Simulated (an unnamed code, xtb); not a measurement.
# C5H8BN: which of two isomers lies lower

Structure X is `B[C@H]1C[C@@H](C#N)C1`, a singlet and structure Y is `B[C@@H]1CC[C@@H]1C#N`, a singlet. Both are isolated molecules in the gas phase, relaxed with B3LYP-D3(BJ)/def2-SVP; the shapes shown needn't be the lowest conformers.

X (Å):

```yaml
atoms:
  - { symbol: C, position_ang: [0.4801, -0.1277, -0.4675] }
  - { symbol: C, position_ang: [-0.0154, -0.3751, 0.9882] }
  - { symbol: C, position_ang: [-1.4100, -0.7584, 0.4081] }
  - { symbol: C, position_ang: [-2.5996, -0.2623, 1.0866] }
  - { symbol: C, position_ang: [-1.0024, -0.0996, -0.9439] }
  - { symbol: B, position_ang: [1.5087, 0.9775, -0.8348] }
  - { symbol: N, position_ang: [-3.5320, 0.1688, 1.6244] }
  - { symbol: H, position_ang: [2.4012, 1.2619, -0.0711] }
  - { symbol: H, position_ang: [1.4591, 1.5285, -1.9092] }
  - { symbol: H, position_ang: [0.9693, -1.0524, -0.8491] }
  - { symbol: H, position_ang: [-0.0648, 0.5517, 1.5780] }
  - { symbol: H, position_ang: [0.4933, -1.1457, 1.5844] }
  - { symbol: H, position_ang: [-1.4961, -1.8511, 0.2963] }
  - { symbol: H, position_ang: [-1.3966, 0.9236, -1.0290] }
  - { symbol: H, position_ang: [-1.2640, -0.6552, -1.8554] }
```

Y (Å):

| atom | x (Å) | y (Å) | z (Å) |
| --- | --- | --- | --- |
| C | 1.6654 | -0.2054 | -0.8255 |
| C | 3.1075 | -0.7988 | -0.8824 |
| C | 3.0727 | -0.9980 | 0.6514 |
| C | 1.5365 | -0.7135 | 0.6579 |
| C | 0.7093 | -1.9053 | 0.8095 |
| B | 0.5996 | -0.4887 | -1.9230 |
| N | 0.0702 | -2.8686 | 0.9000 |
| H | 0.9323 | -0.4748 | -3.0843 |
| H | -0.5597 | -0.6632 | -1.6410 |
| H | 1.7213 | 0.9042 | -0.8114 |
| H | 3.1482 | -1.7513 | -1.4316 |
| H | 3.8938 | -0.1399 | -1.2779 |
| H | 3.6176 | -0.2137 | 1.1962 |
| H | 3.3812 | -1.9794 | 1.0368 |
| H | 1.2005 | 0.0389 | 1.3880 |

Task: Which of the two would you expect CCSD(T)/def2-SVP + ΔMP2/def2-TZVPP electronic energies to favour?

Result: Too close to call at this level: CCSD(T)/def2-SVP + ΔMP2/def2-TZVPP gives E(Y) − E(X) = +0.47 kcal/mol.

The same difference at several levels:

| level | geometry | E(Y) − E(X) (kcal/mol) | departure from the last row (kcal/mol) | job, with rough time for the two |
| --- | --- | --- | --- | --- |
| GFN2-xTB | GFN2-xTB | −0.20 | −0.67 | optimisation |
| HF/STO-3G | GFN2-xTB | +0.79 | +0.31 | single point, 0.38 s |
| r2SCAN-D4/def2-SVP | GFN2-xTB | +0.26 | −0.21 | single point, 2.9 s |
| B3LYP-D3(BJ)/def2-SVP | B3LYP-D3(BJ)/def2-SVP | +0.36 | −0.11 | optimisation, 67 s |
| HF/def2-SVP | B3LYP-D3(BJ)/def2-SVP | +0.99 | +0.52 | part of the CCSD(T) run |
| MP2/def2-SVP | B3LYP-D3(BJ)/def2-SVP | +0.68 | +0.21 | part of the CCSD(T) run |
| CCSD(T)/def2-SVP | B3LYP-D3(BJ)/def2-SVP | +0.71 | +0.24 | single point |
| CCSD(T)/def2-SVP + ΔMP2/def2-TZVPP | B3LYP-D3(BJ)/def2-SVP | +0.47 |  | single point, 53 s |

As drawn, both hold the same kinds of bond in the same numbers.

The largest departure from CCSD(T)/def2-SVP + ΔMP2/def2-TZVPP is that of GFN2-xTB, 0.67 kcal/mol. The last row adds to CCSD(T) the change of the MP2 difference between the two basis sets, here −0.24 kcal/mol.

With thermal terms from frequencies at re-optimised GFN2-xTB minima (ideal gas, soft modes damped towards free rotors, one conformer each, 298.15 K, 1 atm): the zero-point term adds +0.02 kcal/mol; ΔH is +0.51 and ΔG +0.38 kcal/mol.

The correlated steps freeze 7 core orbitals. Programs: unnamed code, xtb 6.7.1; the last row on 2 threads of Intel(R) Xeon(R) 6975P-C (Granite Rapids) on a shared host.
